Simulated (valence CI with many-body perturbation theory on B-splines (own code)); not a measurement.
## Mt³⁸⁺: what the settings do

Calculated by relativistic CI+MBPT: three valence electrons over a frozen Dirac-Fock core [Xe] 4f14, a basis of 6 s, 6 p, 5 d, 5 f, 1 g functions for each j, with the one-electron correlation potential Σ1 (screened to all orders), the two-electron term Σ2, the three-electron term Σ3, Breit, model QED; selected single and double excitations, second order for the rest, scaled by the run's own slope (own B-spline code, finite nucleus).

The last digits are not significant, and no measured levels were compared; by estimate large intervals hold to a few tenths of a per cent, small ones and those within an open d or f shell to about a per cent. Only levels of the ground parity were solved; by the run's estimate the other parity begins above the list, which can be wrong where configurations are misplaced.

The reference run has the lowest level (5d3/2^3) J=3/2 and an ionisation energy of 1353.97 eV. Its largest variational space holds 2255 state functions.

Levels are named by their leading jj configuration (3d3/2^4 stands for four electrons in 3d with j = 3/2), which in mixed levels can hold well under half, so a name can repeat and another be missing. Letters in brackets count levels of one name in rising energy.

Changed runs:
A. size limit of the variational space 10000 → 1500
B. correlating orbitals by l 3 3 3 3 1 → 5 2 2 2 0
C. hole-hole ladder in Σ2 on → off; scale of Σ2 1 → 0
D. start configuration 5d3 → 5s3 (bad on purpose)

Excitation energies of the reference run in cm⁻¹, and shifts in cm⁻¹:

| Level | Reference | A | B | C |
| --- | --- | --- | --- | --- |
| (5d3/2^2 5d5/2) J=5/2 [a] | 254170 | 0 | -422 | -655 |
| (5d3/2^2 5d5/2) J=3/2 | 267218 | 0 | -44 | -267 |
| (5d3/2^2 5d5/2) J=1/2 | 281228 | +0.1 | +256 | -89 |
| (5d3/2^2 5d5/2) J=9/2 | 281326 | +0.1 | +372 | +1461 |
| (5d3/2^2 5d5/2) J=7/2 | 281597 | -0.1 | +241 | +766 |
| (5d3/2^2 5d5/2) J=5/2 [b] | 340005 | -0.2 | +896 | +1280 |
| (5d3/2 5d5/2^2) J=7/2 [a] | 530770 | +0.1 | -315 | -1351 |
| (5d3/2 5d5/2^2) J=9/2 | 544595 | +0.1 | +5.6 | -299 |
| (5d3/2 5d5/2^2) J=3/2 [a] | 553866 | +0.1 | -9.5 | -1887 |
| (5d3/2 5d5/2^2) J=1/2 | 561343 | +0.1 | +397 | -1654 |
| (5d3/2 5d5/2^2) J=5/2 [a] | 562217 | -0.1 | +189 | -264 |
| (5d3/2 5d5/2^2) J=11/2 | 568465 | +0.1 | +669 | +1446 |
| Ionisation energy (eV) | 1353.97 | 0 | -0.09 | -1.32 |

Run D: It gave no result: a shell was given more electrons than it holds. The program said: "a valence shell holds more than 4l+2 electrons".

Run times: 4 of the runs behind this took 49 to 54 s of wall time each, on one thread of Arm Neoverse V1. The hosts were shared, so the times are rough.
